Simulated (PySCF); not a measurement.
H4Si, charge +1, doublet, square-planar geometry from GFN2-xTB, not shown to be a minimum (a state made from the parent by changing its charge; the spin is typed, not shown lowest). Base run: DF-SVWN5/aug-cc-pVTZ (PySCF).

Here is a job for PySCF.
```python
from pyscf import gto, scf, dft
import numpy

mol = gto.M(
    atom='''
Si    0.000000   -0.000000   -0.000000
H     0.028744    1.072285    1.066288
H    -0.027528   -1.065933    1.072670
H     0.027528    1.065933   -1.072670
H    -0.028744   -1.072285   -1.066288
''',
    basis='aug-cc-pvtz',
    charge=1,
    spin=1,
    verbose=4,
)
print('smallest overlap eigenvalue', numpy.linalg.eigvalsh(mol.intor('int1e_ovlp'))[0])

mf = dft.UKS(mol)
mf.xc = 'lda,vwn'
mf = mf.density_fit(auxbasis='def2-universal-jkfit')
mf.kernel()
```

Variants of this job, named by their change (in the `remove_linear_dep_` rows, the trigger `lindep` is set to the same value as `threshold`):

| change | ΔE vs base (µEh) | basis functions | orbitals kept | SCF cycles | outcome |
|---|---|---|---|---|---|
| base | 0.0 | 142 | 142 | 8 | converged |
| remove_linear_dep_ threshold = 1e-6 | 0.0 | 142 | 142 | 8 | converged |
| remove_linear_dep_ threshold = 1e-8 | 0.0 | 142 | 142 | 8 | converged |
| remove_linear_dep_ threshold = 1e-5 | 0.0 | 142 | 142 | 8 | converged |
| remove_linear_dep_ threshold = 1e-2 | - | 142 | - | 50 | not converged |
| cart = on | -576 | 159 | 159 | 8 | converged |
| remove_linear_dep_ threshold = 1e-4 | 0.0 | 142 | 142 | 8 | converged |
| remove_linear_dep_ threshold = 1e-3 | - | 142 | - | 50 | not converged |

Open shells are given as the SCF converged; they aren't shown to be the lowest states, and a large step between rows can be another state.
